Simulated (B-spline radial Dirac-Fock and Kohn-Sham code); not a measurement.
**Dipole and non-dipole photoemission parameters of Lv 7p3/2**

System: the free livermorium atom in the configuration [Rn] 5f14 6d10 7s2 7p4 (predicted ground configuration); threshold 5.92 eV (orbital energy of the model). These are calculated numbers from a radial atomic solver; the model is Dirac-Hartree-Slater photoionisation with a Latter tail; cross sections with all multipoles, angular parameters from the dipole term and its interference with E2.

For linearly polarised light dσ/dΩ = σ/(4π) [1 + β P₂(cos θ) + (δ + γ cos²θ) sin θ cos φ], with θ from the polarisation vector and φ the angle between the beam and the projection of the electron momentum on the plane normal to the polarisation.

| hν (eV) | σ (kb) | β | γ | δ |
| --- | --- | --- | --- | --- |
| 51.4 | 218 | 1.826 | 0.195 | -0.005 |
| 57.5 | 161 | 1.721 | 0.235 | -0.009 |
| 58.9 | 151 | 1.694 | 0.243 | -0.010 |
| 60 | 144 | 1.672 | 0.248 | -0.011 |
| 85.3 | 59.3 | 1.084 | 0.314 | -0.022 |
| 86.2 | 57.8 | 1.062 | 0.314 | -0.022 |
| 105 | 37.0 | 0.641 | 0.293 | -0.023 |
| 114 | 31.1 | 0.463 | 0.271 | -0.021 |
| 153 | 18.1 | -0.102 | 0.149 | -0.006 |
| 179 | 14.0 | -0.317 | 0.074 | 0.006 |
| 193 | 12.5 | -0.394 | 0.040 | 0.012 |
| 200 | 11.8 | -0.424 | 0.025 | 0.015 |
| 300 | 6.76 | -0.512 | -0.079 | 0.048 |
| 459 | 3.93 | -0.274 | -0.030 | 0.065 |
| 485 | 3.66 | -0.231 | -0.013 | 0.065 |
| 600 | 2.78 | -0.057 | 0.064 | 0.064 |
| 1253.6 | 1.01 | 0.538 | 0.345 | 0.029 |
| 1450 | 0.818 | 0.644 | 0.378 | 0.020 |
| 1510 | 0.771 | 0.672 | 0.385 | 0.017 |
| 1830 | 0.576 | 0.801 | 0.403 | 0.005 |
| 4910 | 0.110 | 1.322 | 0.131 | -0.019 |
| 5280 | 0.0960 | 1.352 | 0.101 | -0.017 |
| 5414.7 | 0.0916 | 1.362 | 0.091 | -0.016 |
| 6440 | ? | ? | ? | ? |
| 8047.8 | 0.0430 | 1.506 | -0.016 | 0.003 |
| 8240 | 0.0410 | 1.514 | -0.018 | 0.005 |
| 9251.7 | 0.0326 | 1.550 | -0.018 | 0.012 |
| 13100 | 0.0158 | 1.644 | 0.104 | 0.038 |
| 13600 | 0.0145 | 1.653 | 0.130 | 0.041 |

Problem. Give the values at 6440 eV.

Solution. σ = 0.0661 kb, β = 1.428, γ = 0.030, δ = -0.009.
